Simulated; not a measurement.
Consider the ligand exchange at the Sb–N bond: `CC[NH][SbH2]` + `N[SiH3]` → `[SiH3][NH][SbH2]` + `CCN`.

Computed with an electronic-structure code on PBE0-D4/def2-TZVP structures; ΔE is electronic, products minus reactants. CBS: MP2 limit from def2 TZ/QZ plus the TZ coupled-cluster correction, frozen cores. This one scheme is used for every species. Functionals use def2-TZVPP. B3LYP here is the variant with VWN-RPA as its local correlation; programs differ in this. def2 core potentials past Kr. For Sb outer-core shells are correlated without core-valence functions, which leaves a few kJ/mol of doubt a bond. One conformer a species, not always the lowest.

```csv
level,ΔE (kcal/mol),difference from CCSD(T)/CBS
PBE-D4,-1.3,0.1
r2SCAN-D4,-1.3,0.1
PBE0-D4,-1.7,-0.3
B3LYP-D4,-1.7,-0.3
ωB97X-V,-1.8,-0.4
ωB97M-V,-1.7,-0.3
B2PLYP,-1.4,0.0
PBE,-1.2,0.2
r2SCAN,-1.4,0.0
PBE0,-1.7,-0.3
B3LYP,-1.5,-0.1
HF/def2-TZVPP,-2.8,-1.4
MP2/def2-TZVPP,-1.1,0.3
SCS-MP2/def2-TZVPP,-1.5,-0.1
CCSD/def2-TZVPP,-1.8,-0.4
CCSD(T)/def2-TZVPP,-1.6,-0.2
HF/def2-QZVPP,-2.9,-1.5
MP2/def2-QZVPP,-1.1,0.3
SCS-MP2/def2-QZVPP,-1.4,0.0
HF/CBS(def2),-2.9,-1.5
MP2/CBS(def2),-1.0,0.4
CCSD/CBS(def2),-1.7,-0.3
CCSD(T)/CBS,-1.4,0
```

Largest T1 diagnostic among the species: 0.013.

In def2-TZVPP, CCSD(T) changes the Hartree–Fock value by +1.2 kcal/mol (the triples alone add +0.2 kcal/mol) and MP2 changes it by +1.7 kcal/mol.

CCSD(T)/CBS has its own doubt, a few kJ/mol and more with outer-core shells, so smaller differences from it don't rank the levels.

Wall-clock times of runs on species here (7 to 12 atoms): PBE-D4/def2-TZVPP single point (4 runs), 0.65 to 3.6 s each; r2SCAN-D4/def2-TZVPP single point (4 runs), 1.2 to 7.5 s each; PBE0-D4/def2-TZVP relaxation (4 runs), 4 to 44 s each; CCSD(T)/def2-TZVPP single point (4 runs), 3.6 s to 4.7 min each. They ran on 2 to 4 threads of Arm Neoverse V1 or Arm Neoverse V2 (where recorded). Some hosts were shared with other jobs. The program was a development build.
